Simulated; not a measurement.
Consider the formal exchange of groups at a C–O bond: `BOCCS` + `CF` → `FCCCS` + `BO`.

Computed with an electronic-structure code on PBE0-D4/def2-TZVP structures; ΔE is electronic, products minus reactants. CCSD(T)/CBS adds triple-zeta CCSD(T) − MP2 to the extrapolated MP2 energy (def2 sets, frozen cores). This one scheme is used for every species. DFT in def2-TZVPP. B3LYP here is the variant with VWN-RPA as its local correlation; programs differ in this. One conformer a species, not always the lowest.

Task: Is it downhill or uphill in electronic energy at CCSD(T)/CBS, and by how much? (Best estimate.)

Result: Computed: Downhill: ΔE = -0.57 eV.

Task: What do these levels give: r2SCAN-D4, PBE0-D4, revPBE, B3LYP, RPA@PBE/def2-TZVPP, HF/def2-SVP, MP2/def2-TZVPP, SCS-MP2/def2-TZVPP, HF/def2-QZVPP, SCS-MP2/def2-QZVPP, HF/CBS(def2), CCSD/CBS(def2)? (Best estimate.)

Result: Computed: r2SCAN-D4 -0.56, PBE0-D4 -0.57, revPBE -0.51, B3LYP -0.48, RPA@PBE/def2-TZVPP -0.51, HF/def2-SVP -0.50, MP2/def2-TZVPP -0.60, SCS-MP2/def2-TZVPP -0.55, HF/def2-QZVPP -0.44, SCS-MP2/def2-QZVPP -0.55, HF/CBS(def2) -0.44, CCSD/CBS(def2) -0.56 eV.

Largest T1 diagnostic among the species: 0.014.

Leaving LDA and LC-ωPBE aside and taking each functional with its dispersion term where it has one, the values, not all of them listed here, spread over 0.11 eV, from PBE-QIDH to BLYP-D4. LDA lies −0.06 eV from PBE without D4. From BLYP to BHLYP (50 % exact exchange), in def2-TZVPP and without D4, ΔE moves by −0.05 eV.

Wall times of runs on species here (5 to 12 atoms): PBE0-D4/def2-TZVPP single point (4 runs), 0.55 to 2.8 s each; PBE0-D4/def2-TZVP vibrational analysis (4 runs), 7.5 s to 2.9 min each. They ran on 2 to 4 threads of Arm Neoverse V2 or Intel Xeon Platinum 8488C (where recorded). Some hosts were shared with other jobs. The program was a development build.
